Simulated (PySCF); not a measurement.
C2H2BF2N. Atoms are numbered in the order given.

```xyz
8

F      1.9626    -0.0775     0.0442
B      0.7313     0.2731     0.3294
C     -0.1254     1.5325     0.0777
N     -1.1247     0.7723    -0.2533
C     -0.6554    -0.5029     0.3530
F     -0.8272    -1.5776    -0.4531
H     -0.1246     2.6169    -0.0776
H     -1.1934    -0.6702     1.2989
```
Charge 0, spin multiplicity 1.

Coordinates come from a PBE0-D3(BJ)/def2-SVP optimisation. The structure was generated by enumeration; whether it is a known compound was not checked.

The numbers are results of B3LYP/def2-TZVP (PySCF), not measurements.

Atomic charges (e):

```csv
atom,meta-Löwdin,Mulliken,IAO
F1,-0.26,?,-0.28
B2,0.37,?,0.47
C3,-0.07,-0.02,-0.11
N4,-0.18,-0.15,-0.22
C5,0.17,0.16,0.13
F6,-0.30,?,-0.31
H7,0.14,0.14,0.17
H8,0.12,?,0.15
```

Task: Complete the blanks. (An estimate is asked for; the answer gives what the named calculation found.)

Result: 
- F1, Mulliken: -0.22
- B2, Mulliken: 0.20
- F6, Mulliken: -0.22
- H8, Mulliken: 0.10

Task: Give the Mayer and Wiberg (Löwdin basis) orders of the bonds. (An estimate is asked for; the answer gives what the named calculation found.)

Result: 
```tsv
bond	Mayer	Wiberg
F1–B2	1.23	2.13
B2–C3	1.05	1.24
C3–N4	1.71	2.05
B2–C5	0.99	1.11
N4–C5	0.89	1.20
C5–F6	1.02	1.71
C3–H7	0.94	0.87
C5–H8	0.95	0.84
```
